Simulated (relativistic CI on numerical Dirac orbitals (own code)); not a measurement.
**Electric-dipole transitions in Pa LII**

Method of calculation: Dirac-Coulomb-Breit CI, orbitals from a KLI potential per configuration, model QED, unscaled Slater integrals (own radial code, finite nucleus).

Configuration list (outside the closed core [Ar] 3d10): 4s²4p⁶4d⁴, 4s²4p⁶4d³4f, 4s²4p⁵4d⁵, 4s4p⁶4d⁵, 4s4p⁶4d⁴4f, 4s²4p⁶4d³5s, 4s²4p⁶4d³5d, 4s²4p⁶4d³5g, 4p⁶4d⁶, 4p⁵4d⁷, 4s²4p⁶4d²5s², 4s²4p⁶4d4f5s², 4s4p⁶4d²4f5s², 4s²4p⁶4d5s²5d. Double excitations out of closed p, d and f shells are left out; levels of such configurations are missing from the list, as are those of other unlisted configurations, and high levels can miss mixing partners.

```
λ vac (nm)               Lower                   Upper   A (s⁻¹)        gf  Branching (%)
    3.3861   4s²4p⁶4d⁴ ³F4 [3]  4s²4p⁶4d³4f ³F°4 [196]  4.63e+11  7.16e-01           21.6
    3.3990   4s²4p⁶4d⁴ ³F4 [3]    4s²4p⁵4d⁵ ³G°5 [192]  3.35e+11  6.39e-01           22.3
    3.3995   4s²4p⁶4d⁴ ⁵D2 [4]  4s²4p⁶4d³4f ³G°3 [197]  1.73e+12  2.10e+00           44.7
    3.4035   4s²4p⁶4d⁴ ³P0 [1]   4s²4p⁶4d³4f ³D°1 [80]  6.28e+12  3.27e+00           99.8
    3.4082   4s²4p⁶4d⁴ ³F4 [3]    4s²4p⁵4d⁵ ³F°4 [189]  7.98e+11  1.25e+00           24.6
    3.4106   4s²4p⁶4d⁴ ⁵D1 [2]  4s²4p⁶4d³4f ³D°2 [176]  2.85e+12  2.49e+00           52.8
    3.4151   4s²4p⁶4d⁴ ³F3 [5]  4s²4p⁶4d³4f ³G°3 [197]  1.92e+12  2.35e+00           49.7
    3.4175   4s²4p⁶4d⁴ ³F3 [5]  4s²4p⁶4d³4f ³F°4 [196]  1.24e+12  1.96e+00           58.0
    3.4205   4s²4p⁶4d⁴ ⁵D1 [2]  4s²4p⁶4d³4f ³D°1 [173]  4.97e+12  2.61e+00           92.6
    3.4235   4s²4p⁶4d⁴ ⁵D2 [4]  4s²4p⁶4d³4f ³F°2 [191]  2.47e+12  2.17e+00           56.4
    3.4241   4s²4p⁶4d⁴ ⁵D2 [4]  4s²4p⁶4d³4f ³G°3 [190]  7.98e+11  9.82e-01           46.8
    3.4262   4s²4p⁶4d⁴ ³F3 [5]  4s²4p⁶4d³4f ³G°3 [194]  1.44e+12  1.77e+00           58.5
    3.4367   4s²4p⁶4d⁴ ³F4 [3]  4s²4p⁶4d³4f ³G°5 [184]  5.11e+12  9.95e+00           98.6
    3.4375   4s²4p⁶4d⁴ ⁵D2 [4]  4s²4p⁶4d³4f ³P°1 [186]  5.14e+12  2.73e+00           94.9
    3.4393   4s²4p⁶4d⁴ ³F3 [5]  4s²4p⁶4d³4f ³F°2 [191]  1.21e+12  1.08e+00           27.7
    3.4400   4s²4p⁶4d⁴ ³F3 [5]    4s²4p⁵4d⁵ ³F°4 [189]  1.49e+12  2.38e+00           45.9
    3.4506   4s²4p⁶4d⁴ ⁵D2 [4]  4s²4p⁶4d³4f ¹F°3 [185]  6.29e+11  7.86e-01           33.8
    3.4509   4s²4p⁶4d⁴ ³F4 [3]  4s²4p⁶4d³4f ³F°4 [183]  3.94e+12  6.33e+00           80.1
    3.4836   4s²4p⁶4d⁴ ³F3 [5]  4s²4p⁶4d³4f ³F°4 [183]  9.27e+11  1.52e+00           18.8
    3.4979   4s²4p⁶4d⁴ ³F4 [3]    4s²4p⁵4d⁵ ³G°3 [169]  5.72e+11  7.35e-01           24.0
    3.5115   4s²4p⁶4d⁴ ³F3 [5]  4s²4p⁶4d³4f ³D°2 [176]  2.05e+12  1.89e+00           37.9
    3.5148   4s²4p⁶4d⁴ ⁵D2 [4]    4s²4p⁵4d⁵ ³G°3 [169]  7.91e+11  1.03e+00           33.2
    3.6984   4s²4p⁶4d⁴ ⁵D1 [2]  4s²4p⁶4d³4f ³P°2 [104]  8.11e+11  8.32e-01           57.1
    3.7696   4s²4p⁶4d⁴ ³F4 [3]  4s²4p⁶4d³4f ³G°3 [106]  6.64e+11  9.90e-01           69.0
    3.9732  4s²4p⁶4d⁴ ¹I6 [11]    4s²4p⁵4d⁵ ³G°5 [198]  6.11e+11  1.59e+00           59.2
    3.9857  4s²4p⁶4d⁴ ³H5 [10]    4s²4p⁵4d⁵ ³F°4 [189]  5.21e+11  1.12e+00           16.1
    3.9987  4s²4p⁶4d⁴ ¹I6 [11]    4s²4p⁵4d⁵ ³G°5 [192]  6.41e+11  1.69e+00           42.5
    4.1306   4s²4p⁶4d⁴ ³F4 [3]     4s²4p⁵4d⁵ ³F°3 [72]  5.46e+11  9.77e-01           96.0
    4.2073  4s²4p⁶4d⁴ ¹I6 [11]  4s²4p⁶4d³4f ³K°7 [158]  3.91e+11  1.56e+00           99.6
    4.2596   4s²4p⁶4d⁴ ³F4 [3]     4s²4p⁵4d⁵ ³G°5 [66]  2.10e+11  6.27e-01           98.0
```

Terms are leading LS components. Brackets give the number of a level in order of energy, since labels repeat. The list gives strong lines, with weight on those to low levels, without lines whose two gauges differ by over a factor of 2.5, among the lowest 200 of 2007 levels, so that lines to higher ones, which can be the strongest, are missing. Levels whose partners in the same complex of configurations lie outside the list can be far off, and so can their lines. Rates are taken at the computed energies, electric ones in the length gauge.

At this charge energies of transitions that change n are usually good to better than 1 %, and those within a shell (Δn = 0) to a few per cent.

LS names give the leading component of a level, which can be under half, so a name can repeat, a term be missing and a line seem to break the LS rules.

Timing: the run behind this took 1.3 s on one thread of Arm Neoverse V2. The host was shared, so the time is rough.
